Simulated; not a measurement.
`[SiH3][CH2][AlH][Cl]` → `[SiH3][AlH][Cl]` + `[CH2]` (triplet) at 500 K and 1 bar (formal loss of a carbene).

Isolated molecules relaxed with PBE0-D4/def2-TZVP; ΔE leaves out vibrations. CBS: MP2 limit from def2 TZ/QZ plus the TZ coupled-cluster correction, frozen cores. This one scheme is used for every species. Triplets are unrestricted, without spin–orbit coupling. One conformer a species, not always the lowest.

```csv
species,CCSD(T)/CBS energy (Eh),H − E (kJ/mol),S (J/(mol·K))
`[SiH3][CH2][AlH][Cl]`,-1032.60790,204.5,431.0
`[SiH3][AlH][Cl]`,-993.32756,124.2,389.8
`[CH2]` (triplet),-39.09499,62.7,213.9
```

H − E and S are ideal-gas, rigid-rotor, harmonic terms from PBE0-D4/def2-TZVP, for one conformer and one mirror image of each species, with the whole ground term of open shells counted as degenerate. 1 Eh = 2625.50 kJ/mol, R = 8.31446 J/(mol·K).

Question: By hand: ΔE, ΔH, ΔS and ΔG.

Answer: ΔE = (-993.32756) + (-39.09499) − (-1032.60790) = 0.18535 Eh = 486.6 kJ/mol. Δ(H − E) = 124.2 + 62.7 − 204.5 = -17.6, so ΔH = 469.0 kJ/mol. ΔS = 389.8 + 213.9 − 431.0 = 172.7 J/(mol·K). ΔG = 469.0 − 500 × (172.7)/1000 = 382.6 kJ/mol.

Question: By hand: the equilibrium constant, and the temperature at which ΔG would vanish if ΔH and ΔS stayed fixed.

Answer: log₁₀ K = −ΔG/(RT ln 10) = -40.0. ΔG = 0 at ΔH/ΔS = 2716 K, far beyond where these terms or the molecules hold.

The number of gas molecules changes by +1, which sets the sign of ΔS. A doubt of 5 kJ/mol in ΔE shifts log₁₀ K by 0.5 here. Other conformers and mirror images would add mixing entropy, several J/(mol·K) or more a flexible species. Modes under 60 cm⁻¹, often nearly free rotors, make the harmonic entropy too high. A triplet takes part, so the spin changes. These are equilibria of isolated gas molecules and say nothing of rates. Largest T1 diagnostic: 0.011 (customary marks: 0.02 for closed shells, 0.045 for open ones).

Wall times of runs on species here (3 to 10 atoms): PBE0-D4/def2-TZVP relaxation (3 runs), 2.4 s to 1.9 min each; PBE0-D4/def2-TZVP vibrational analysis (3 runs), 1.9 s to 5.2 min each. They ran on 2 threads of AMD EPYC 7R13 or Intel Xeon Platinum 8259CL (where recorded). Some hosts were shared, and the program was a development build.
